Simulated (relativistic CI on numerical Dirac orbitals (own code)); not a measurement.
Electric-dipole transitions in Rn LXXXVI

Calculated at this level of theory: Dirac equation for one electron, model QED (radiative potential, 1s self-energy scaled to tabulated hydrogen-like ionisation energies) (own radial code, finite nucleus).

Configurations in the expansion: 1s, 2s, 2p, 3s, 3p, 3d, 4s, 4p, 4d, 4f, 5s, 5p, 5d, 5f, 5g, 6s, 6p, 6d. Levels of other configurations are missing.

| λ vac (Å) | Lower | Upper | A (s⁻¹) | gf | Branching (%) |
| --- | --- | --- | --- | --- | --- |
| 0.1424 | 1s 2S_1/2 [1] | 2p 2P°_3/2 [4] | 3.06e+16 | 3.72e-01 | 99.4 |
| 0.1481 | 1s 2S_1/2 [1] | 2p 2P°_1/2 [2] | 3.58e+16 | 2.35e-01 | 100.0 |
| 0.6385 | 2p 2P°_3/2 [4] | 4d 2D_5/2 [15] | 1.13e+15 | 4.14e-01 | 69.9 |
| 0.7068 | 2p 2P°_1/2 [2] | 3d 2D_3/2 [7] | 3.47e+15 | 1.04e+00 | 80.9 |
| 0.7087 | 2s 2S_1/2 [3] | 3p 2P°_3/2 [8] | 9.87e+14 | 2.97e-01 | 10.1 |
| 0.7511 | 2s 2S_1/2 [3] | 3p 2P°_1/2 [5] | 1.68e+15 | 2.85e-01 | 17.0 |
| 0.8554 | 2p 2P°_3/2 [4] | 3d 2D_5/2 [9] | 3.47e+15 | 2.29e+00 | 94.5 |
| 1.6567 | 3d 2D_3/2 [7] | 5f 2F°_5/2 [21] | 2.52e+14 | 6.21e-01 | 58.7 |
| 1.6572 | 3p 2P°_3/2 [8] | 5d 2D_5/2 [22] | 1.89e+14 | 4.67e-01 | 22.4 |
| 1.7106 | 3d 2D_5/2 [9] | 5f 2F°_7/2 [24] | 2.49e+14 | 8.74e-01 | 61.3 |
| 2.0460 | 3p 2P°_1/2 [5] | 4d 2D_3/2 [12] | 2.94e+14 | 7.39e-01 | 15.5 |
| 2.3904 | 3d 2D_3/2 [7] | 4f 2F°_5/2 [14] | 7.38e+14 | 3.79e+00 | 90.5 |
| 2.3913 | 3p 2P°_3/2 [8] | 4d 2D_5/2 [15] | 3.80e+14 | 1.95e+00 | 23.6 |
| 2.4911 | 3d 2D_5/2 [9] | 4f 2F°_7/2 [16] | 7.50e+14 | 5.58e+00 | 96.7 |
| 3.8034 | 2s 2S_1/2 [3] | 2p 2P°_3/2 [4] | 3.78e+13 | 3.28e-01 | 0.1 |
| 4.4880 | 4p 2P°_1/2 [10] | 5d 2D_3/2 [19] | 5.22e+13 | 6.31e-01 | 5.2 |
| 5.1473 | 4d 2D_3/2 [12] | 5f 2F°_5/2 [21] | 1.34e+14 | 3.19e+00 | 31.3 |
| 5.1490 | 4p 2P°_3/2 [13] | 5d 2D_5/2 [22] | 7.83e+13 | 1.87e+00 | 9.3 |
| 5.3338 | 4f 2F°_5/2 [14] | 5g 2G_7/2 [23] | 2.29e+14 | 7.82e+00 | 94.5 |
| 5.3344 | 4d 2D_5/2 [15] | 5f 2F°_7/2 [24] | 1.41e+14 | 4.83e+00 | 34.8 |
| 5.4206 | 4f 2F°_7/2 [16] | 5g 2G_9/2 [25] | 2.32e+14 | 1.02e+01 | 97.9 |
| 9.4851 | 5p 2P°_3/2 [20] | 6d 2D_5/2 [30] | 2.31e+13 | 1.87e+00 | 4.7 |
| 12.591 | 3p 2P°_1/2 [5] | 3d 2D_3/2 [7] | 4.27e+12 | 4.06e-01 | 0.1 |
| 12.753 | 3s 2S_1/2 [6] | 3p 2P°_3/2 [8] | 6.19e+12 | 6.03e-01 | 0.1 |
| 30.163 | 4p 2P°_1/2 [10] | 4d 2D_3/2 [12] | 1.34e+12 | 7.28e-01 | 0.1 |
| 30.547 | 4s 2S_1/2 [11] | 4p 2P°_3/2 [13] | 1.53e+12 | 8.57e-01 | 0.0 |
| 59.544 | 5p 2P°_1/2 [17] | 5d 2D_3/2 [19] | 4.77e+11 | 1.01e+00 | 0.0 |
| 60.299 | 5s 2S_1/2 [18] | 5p 2P°_3/2 [20] | 5.05e+11 | 1.10e+00 | 0.0 |
| 103.81 | 6p 2P°_1/2 [26] | 6d 2D_3/2 [28] | 1.98e+11 | 1.28e+00 | 0.0 |
| 105.12 | 6s 2S_1/2 [27] | 6p 2P°_3/2 [29] | 2.02e+11 | 1.34e+00 | 0.0 |

Terms are leading LS components. Brackets give the number of a level in order of energy, since labels repeat. The list gives strong lines, with weight on those to low levels, without lines whose two gauges differ by over a factor of 2.5. Levels whose partners in the same complex of configurations lie outside the list can be far off, and so can their lines. Rates are taken at the computed energies, electric ones in the length gauge.

(1) From the table, what is the radiative lifetime of 2p 2P°_3/2?

Results:

(1) The listed rates from this level add up to about 3.07e+16 s⁻¹, 99 % of its decay; with all channels τ = 3.25e-17 s.

Run time: a run of the calculation behind this took 2 s of wall time on one thread (processor not recorded).
